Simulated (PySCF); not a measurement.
HFGeO, singlet, at a GFN2-xTB geometry.

The PySCF input:
```python
from pyscf import gto, scf, dft

mol = gto.Mole()
mol.atom = '''
    Ge    0.13252936   -0.04464271    0.41532410
    F     0.17969724    1.36867956   -0.72228300
    O    -0.62126788   -1.10861451   -0.76164472
    H    -0.88807176   -2.02063338   -0.69666655
'''
mol.basis = 'aug-cc-pvdz'
mol.verbose = 4
mol.max_memory = 1800
mol.build()

mf = dft.RKS(mol)
mf.xc = 'r2scan'
mf = mf.density_fit(auxbasis='def2-universal-jkfit')
mf.kernel()
```

Task: What does this run give for the total energy, Mulliken (on the basis functions themselves) charges in atom order?

Result: 
```json
{
 "total_energy": "-2252.640323 Ha",
 "Mulliken (on the basis functions themselves) charges in atom order": "Ge1 1.02, F2 -0.51, O3 -0.63, H4 0.12"
}
```
